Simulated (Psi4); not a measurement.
C₂Cl₃, doublet, geometry from GFN2-xTB.

Input for Psi4:
```
memory 2 GB

molecule {
0 2
  C    -0.01280289    0.20464514    1.02473773
  C     0.00168582    0.32335442   -0.26381268
  Cl   -0.02139799   -0.94010326    2.18439863
  Cl    0.02057196   -1.07353155   -1.37258546
  Cl    0.00474969    1.82728202   -1.08037495
}

set basis sto-3g
set reference uks

energy('cam-b3lyp')
print_variables()
```

Q: What does this run give for the nuclear repulsion energy, total energy, <S^2>, number of basis functions, dipole moment?

A: 
```yaml
nuclear_repulsion_energy: 300.5623 Eh
total_energy: -1440.6056 Eh
"<S^2>": 0.768
number_of_basis_functions: 37
dipole_moment: 1.31 D
```

These values belong to the state on which the SCF converged, which isn't shown to be the lowest.
